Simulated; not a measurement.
The nobelium ion No4+, configuration [Xe] 4f14 5d10 5f12 6s1 6p6 7p1 (not the ground configuration). All-electron calculation, Dirac Kohn-Sham, PBE, spin-unpolarised, spherical densities, point nucleus; open shells are shared between the two j in proportion to 2j + 1. Program: a radial shooting solver on a logarithmic mesh with Libxc functionals.

Normalised radial functions P(r) = r R(r) (large component), r in bohr:

```
   r/bohr * 7p1/2 (the largest magnitude, 0.703, reaches the edge; | marks zero)
0.0004923                             *
0.0005778                             *
0.0006726                             *
0.0007893                             *
0.0009263                             *
 0.001087                             *
 0.001265                             *
 0.001485                             |*
 0.001743                             |*
 0.002029                             |*
 0.002381                             |*
 0.002794                             |*
 0.003279                             |*
 0.003817                             |*
 0.004479                             |*
 0.005256                             | *
 0.006119                             | *
 0.007181                             | *
 0.008427                             | *
 0.009889                             |  *
  0.01151                             |  *
  0.01351                             |  *
  0.01585                             |  *
  0.01846                             |   *
  0.02166                             |  *
  0.02542                             |  *
  0.02983                             |  *
  0.03472                             | *
  0.04075                             |*
  0.04782                            *|
  0.05567                           * |
  0.06533                         *   |
  0.07666                        *    |
  0.08997                        *    |
   0.1047                          *  |
   0.1229                            *|
   0.1442                             | *
   0.1679                             |    *
    0.197                             |      *
   0.2312                             |     *
   0.2714                             |  *
   0.3159                           * |
   0.3707                      *      |
    0.435                    *        |
   0.5065                     *       |
   0.5943                          *  |
   0.6974                             |   *
   0.8185                             |          *
   0.9528                             |              *
    1.118                             |             *
    1.312                             |       *
    1.528                            *|
    1.793                 *           |
    2.104        *                    |
    2.469   *                         |
    2.874  *                          |
    3.373      *                      |
    3.958            *                |
    4.607                   *         |
    5.407                        *    |
    6.345                           * |
    7.446                            *|
    8.668                             *
    10.17                             *
```

7p1/2: eigenvalue -31.294 eV, 5 radial nodes at r = 0.0434, 0.130, 0.297, 0.641, 1.50 bohr, <r> = 2.91 bohr, 90 % of the charge inside 4.09 bohr.

Run time: the calculation behind this needed 0.24 s of wall time on one thread (processor not recorded).
